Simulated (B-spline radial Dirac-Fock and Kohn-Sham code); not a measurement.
Core and valence levels of Es

System: the free einsteinium atom, [Rn] 5f12 7s1 (an excited configuration); nuclear rms radius 5.8505 fm (A = 252).

The run's input, task.json:

```json
{"items": [{
  "Z": 99,
  "q": 0,
  "cfg": [[1, 0, 2], [2, 0, 2], [2, 1, 6], [3, 0, 2], [3, 1, 6], [3, 2, 10], [4, 0, 2], [4, 1, 6], [4, 2, 10], [4, 3, 14], [5, 0, 2], [5, 1, 6], [5, 2, 10], [5, 3, 12], [6, 0, 2], [6, 1, 6], [7, 0, 1]],
  "A": 252,
  "rrms": 5.8505,
  "do": ["binding"]
}]}
```

Run with: `python xray_run.py task.json out`

These are calculated numbers from a radial atomic solver; the model is Dirac-Fock ΔSCF + Breit + QED. No correlation. Energies are counted from the vacuum level. Subshells whose hole state is unreliable or did not converge are left out.

All terms are in eV, carry their sign (relaxation lowers the binding energy) and add up to the binding energy; ⟨r⟩ is the mean radius of the orbital in the initial state.

```
subshell  −ε (Koopmans)  relaxation    Gaunt  retardation  self-energy  vacuum polarisation  binding energy  ⟨r⟩ (bohr)
       K       139462.6     -116.29  -689.43        67.18      -463.38               129.66        138390.3       0.012
      L1        26999.5      -71.50   -87.43         7.02       -79.91                21.86         26789.5       0.050
      L2        26079.8      -77.88  -146.30        12.99       -10.19                 3.38         25861.8       0.040
      L3        20525.1      -70.20   -88.73        22.07        -7.48                -0.61         20380.1       0.052
      M1         7058.8      -43.15   -17.99         1.51       -18.81                 5.19          6985.6       0.131
      M2         6638.3      -44.96   -29.74         2.11        -2.93                 0.90          6563.7       0.123
      M3         5322.2      -40.68   -17.52         4.59        -2.07                -0.19          5266.3       0.143
      M4         4671.9      -44.70   -13.25         1.35         1.08                -0.22          4616.1       0.123
      M5         4418.7      -43.34    -9.38         1.47         0.46                -0.20          4367.7       0.129
      N1         1916.5      -23.10    -4.38         0.38        -5.16                 1.43          1885.6       0.284
      N2         1721.1      -23.36    -7.29         0.49        -0.72                 0.24          1690.5       0.281
      N3         1361.4      -21.06    -3.87         1.15        -0.50                -0.06          1337.0       0.318
      N4         1053.7      -21.51    -2.37         0.20         0.32                -0.07          1030.2       0.312
      N5          989.0      -20.86    -1.42         0.24         0.16                -0.06           967.1       0.323
      O1          449.7      -11.73    -1.07         0.09        -1.36                 0.38           436.0       0.583
      O2          367.7      -11.34    -1.71         0.11        -0.16                 0.06           354.6       0.602
      O3          276.3       -9.80    -0.82         0.27        -0.10                -0.02           265.8       0.680
      O4          154.2       -8.74    -0.35         0.03         0.09                -0.02           145.2       0.749
      O5          140.1       -8.19    -0.15         0.04         0.05                -0.02           131.8       0.777
    O6,7           5.97       -4.69     0.10        -0.02         0.04                -0.01            1.39       1.236
      P2          38.17       -2.89    -0.27         0.01        -0.02                 0.01           35.01       1.462
      P3          23.48       -1.97    -0.10         0.04         0.00                -0.01           21.44       1.766
      Q1           4.54       -0.04    -0.01         0.00        -0.01                 0.00            4.48       4.735
```

For the deepest level, K (1s), the Breit terms make up -0.450 % of the binding energy, QED -0.241 % and orbital relaxation -0.084 %.

Spin-orbit splittings: 2p 5481.6 eV, 3p 1297.4 eV, 3d 248.4 eV, 4p 353.5 eV, 4d 63.14 eV, 5p 88.82 eV, 5d 13.38 eV.
